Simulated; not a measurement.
Reactions of `N#C[SiH](C#N)C#N`.

Isolated molecules relaxed with PBE0-D4/def2-TZVP; ΔE leaves out vibrations. CCSD(T)/CBS adds triple-zeta CCSD(T) − MP2 to the extrapolated MP2 energy (def2 sets, frozen cores). This one scheme is used for every species, atoms too. DFT in def2-TZVPP. Open shells (•) are unrestricted, without spin–orbit coupling. Spin–orbit coupling would lower the free atoms: a little for C, Si. Each species was taken in one conformer, which may not be the lowest.

```tsv
reaction	PBE0-D4 (kJ/mol)
`N#C[SiH](C#N)C#N` → 3 C• + H• + 3 N• + Si•	3930
`N#C[SiH](C#N)C#N` + H₂ → `N#C[SiH2]C#N` + `C#N`	-8
`N#C[SiH](C#N)C#N` + pyridine → `N#Cc1ccncc1` + `N#C[SiH2]C#N`	13
`N#C[SiH](C#N)C#N` + `OC(O)O` → `N#COC(O)O` + `N#C[SiH2]C#N`	81
`N#C[SiH](C#N)C#N` + H₂O → `N#CO` + `N#C[SiH2]C#N`	84
```

Question: Give the CCSD(T)/CBS values in the same order. (Estimate.)

Answer: Computed: 3908, -6, 25, 104, 109 kJ/mol.

Largest T1 diagnostic: 0.015, for `N#C[SiH](C#N)C#N`.

Wall times of runs on species here: PBE0-D4/def2-TZVP vibrational analysis (10 runs), 0.15 s to 4.3 min each. They ran on 2 to 4 threads of various AMD EPYC and Arm Neoverse processors (where recorded), plus one NVIDIA H100 GPU for one of the runs. Some shared hosts and GPUs; development build.
